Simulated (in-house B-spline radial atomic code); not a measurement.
RPA and G0W0 on BHandHLYP: Am⁺

Configuration [Rn] 5f7 7s1, highest spin, mean-field start BHandHLYP. Computed with an all-electron radial atomic-structure program (B-spline basis): all electrons, scalar-relativistic (spin-free one-electron X2C), finite nucleus, each spin shell either full or empty, empty states to l = 9 with an (l + 1/2)⁻⁴ tail; G0W0 by contour deformation at full frequency.

Without the two-electron picture change, the correlation of inner shells comes somewhat too large for so heavy an element.

RPA overbinds a lone outer s electron by self-correlation, and G0W0 tends to as well.

Command:
```bash
python run_gw.py task.json out
```
Settings (radii: box in bohr, nucleus in fm):
```
Z                        95
electrons                94
configuration            [Rn] 5f7 7s1
hamiltonian              x2c
method                   bhandhlyp
lmax                     9
rms_radius               5.9048
spin_polarised           True
box_radius               23.78
intervals                69
ion_configuration        [Rn] 5f7
```

Time taken, with all properties: 26 s on 1 thread of Arm Neoverse V2, on a shared host.

Energies (hartree):

```
                                     term         value
                         mean-field total  -30399.41243
Hartree-Fock functional on these orbitals  -30391.60754
                      direct second order       -9.6573
                    second-order exchange         2.402
                         SOSEX correction        2.2531
```

Problem. What is the RPA correlation energy, and what remains with SOSEX?

Solution. RPA gives -8.4891 hartree (-2.46 eV per electron); RPA + SOSEX gives -6.2361, and the second-order doubles -7.2553 hartree (no singles). RPA lacks exchange-type terms and so overcorrelates at short range.

Quasi-particle levels (eV):

| level | occupied | mean field | Σx - vxc | Σc | QP weight | G0W0 |
| --- | --- | --- | --- | --- | --- | --- |
| 7s up | yes | -10.304 | -0.69 | ? | ? | ? |
| 5f up | yes | -13.358 | -3.29 | 0.92 | 0.866 | -15.732 |
| 6p down | yes | -30.42 | -1.85 | -0.55 | 0.879 | -32.82 |
| 7s down | no | -7.014 | 2.62 | -1.59 | 0.925 | -5.987 |

G0W0 = mean field + (Σx - vxc) + Σc, with Σc (partial-wave tail included) taken at the quasi-particle energy. Only the outer levels were computed. Levels of low weight are left out.

Problem. Where does G0W0 put 7s up?

Solution. At -12.186 eV, with Σc = -1.19 eV and a quasi-particle weight of 0.949. The tabulated removal energy is 11.7 ± 0.4 eV (NIST, semi-empirical); the calculation leaves out spin-orbit coupling, Breit and QED terms, and what these don't explain is the method's own error.

Problem. What does it cost to remove one electron (to [Rn] 5f7) by differences of total energies, each species on its own start (correlation terms add to the Hartree-Fock functional)?

Solution. BHandHLYP 11.695 eV, Hartree-Fock functional 10.848 eV, + RPA 12.088 eV, + RPA + SOSEX 11.643 eV, + second order 12.491 eV. Tabulated: 11.7 ± 0.4 eV (NIST, semi-empirical); the calculation leaves out spin-orbit coupling, Breit and QED terms, and what these don't explain is the method's own error.
